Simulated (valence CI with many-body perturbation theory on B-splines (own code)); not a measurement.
Results of a calculation; reference values are marked as such.
## Lr XCVII in three bases

Method: configuration interaction combined with many-body perturbation theory (CI+MBPT): five valence electrons over a frozen Dirac-Fock core [He], a basis of 9 s, 9 p, 8 d, 6 f, 3 g, 1 h functions for each j, with the one-electron correlation potential Σ1 (screened to all orders), the two-electron term Σ2, the three-electron term Σ3, Breit, model QED; selected single and double excitations, second order for the rest, scaled by the run's own slope (own B-spline code, finite nucleus).

No measured spectrum was set against this ion. As an estimate, large intervals hold to a few tenths of a per cent, small ones and those within an open d or f shell to about a per cent. Among the levels kept, up to 1800 cm⁻¹ of a level comes from second order outside the variational space, and about a tenth of that is noise between levels of different J, which matters for small intervals.

The reference run has the lowest level (2s^2 2p1/2^2 2p3/2) J=3/2 and an ionisation energy of 33900.9 eV. Its largest variational space holds 20000 state functions.

Levels are named by their leading jj configuration (3d3/2^4 stands for four electrons in 3d with j = 3/2), which in mixed levels can hold well under half, so a name can repeat and another be missing. Letters in brackets count levels of one name in rising energy.

Changed runs:
A. basis 6 s, 6 p, 5 d, 3 f, 1 g
B. basis 5 s, 5 p, 4 d, 2 f

Excitation energies of the reference run in eV, and shifts in cm⁻¹:

```tsv
Level	Reference	A	B
(2s^2 2p1/2 2p3/2^2) J=3/2	7029	+953	+663
(2s^2 2p1/2 2p3/2^2) J=5/2	7046	+1281	+1329
(2s^2 2p1/2 2p3/2^2) J=1/2	7143	+897	+865
(2s 2p1/2^2 2p3/2^2) J=5/2	7625	+563	-433
(2s 2p1/2^2 2p3/2^2) J=1/2	7801	+247	-708
(2s 2p1/2^2 2p3/2^2) J=3/2	7803	+582	-105
(2s^2 2p3/2^3) J=3/2	14210	+1550	+1256
(2s 2p1/2 2p3/2^3) J=3/2 [a]	14715	+926	-270
(2s 2p1/2 2p3/2^3) J=5/2	14756	+1628	+766
(2s 2p1/2 2p3/2^3) J=3/2 [b]	14884	+1458	+780
(2s 2p1/2 2p3/2^3) J=1/2	14884	+1374	+501
(2p1/2^2 2p3/2^3) J=3/2	15543	+320	-1134
Ionisation energy (eV)	33900.9	+0.037	-0.042
```

Run times: 3 timed runs behind this took 16 to 39 s of wall time each, on one thread of Arm Neoverse N1. The hosts were shared, so the times are rough.
